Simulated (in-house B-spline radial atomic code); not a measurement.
## BP86 excitations of Fl III (Fl2+)

Method: BP86. Computed with a B-spline radial code for spherical atoms: linear response of the closed shell [Rn] 5f14 6d10 7s2 with the functional's adiabatic kernel; scalar-relativistic (spin-free one-electron X2C), finite nucleus, no spin-orbit coupling, no double excitations, S, P, D and F terms only; shells from n = 5 respond. Only terms of natural parity with L up to 3 were computed.

The configuration is carried over from the isoelectronic series.

Spin-orbit coupling is strong here, so these LS terms don't match observed levels.

Command:
```bash
python run_td.py task.json out
```
Settings (radii: box in bohr, nucleus in fm):
```
Z                        114
electrons                112
configuration            [Rn] 5f14 6d10 7s2
hamiltonian              x2c
method                   b88,p86
box_radius               29.48
rms_radius               6.10357
intervals                72
```

Cost of the run: 2.1 s on 1 thread of AMD EPYC 9R45 96-Core Processor (Zen 5), on a shared host.

The lowest states, in the order of their Tamm-Dancoff energies; the method's threshold (minus the highest occupied level) is 30.49 eV. Labels give the largest channel, * marks a mixed state, and oscillator strengths are full-response dipole values. Semilocal kernels can invert the small singlet-triplet splittings of Rydberg terms. Energies in eV:

```json
{"state": "7s → 7p 3P", "full response": "?", "Tamm-Dancoff": "?", "oscillator strength": "-"}
{"state": "7s → 7p 1P", "full response": "14.873", "Tamm-Dancoff": "14.992", "oscillator strength": "0.666"}
{"state": "6d → 7p 3F", "full response": "15.956", "Tamm-Dancoff": "15.986", "oscillator strength": "-"}
{"state": "6d → 7p 3P", "full response": "15.981", "Tamm-Dancoff": "16.004", "oscillator strength": "-"}
{"state": "6d → 7p 1F", "full response": "16.464", "Tamm-Dancoff": "16.470", "oscillator strength": "-"}
{"state": "6d → 7p 1P", "full response": "17.735", "Tamm-Dancoff": "18.034", "oscillator strength": "1.88"}
{"state": "7s → 8s 3S", "full response": "?", "Tamm-Dancoff": "?", "oscillator strength": "-"}
{"state": "7s → 8s 1S", "full response": "21.352", "Tamm-Dancoff": "21.369", "oscillator strength": "-"}
{"state": "7s → 7d 3D", "full response": "23.086", "Tamm-Dancoff": "23.092", "oscillator strength": "-"}
{"state": "7s → 7d 1D", "full response": "23.113", "Tamm-Dancoff": "23.118", "oscillator strength": "-"}
```

Task: Where does 7s → 8s 3S lie?

Result: At 21.079 eV in full response, 21.082 eV in Tamm-Dancoff.

Task: Where does 7s → 7p 3P lie?

Result: At 13.264 eV in full response, 13.330 eV in Tamm-Dancoff.

Task: How large is the singlet-triplet splitting of 7s → 7p (P terms) in Tamm-Dancoff?

Result: 1.66 eV, from the unrounded values.

Task: What polarisabilities and dispersion coefficient does the method give?

Result: Dipole 12.48 bohr³, quadrupole 38.48 bohr⁵, C6 115.4 hartree·bohr⁶ for two such species.
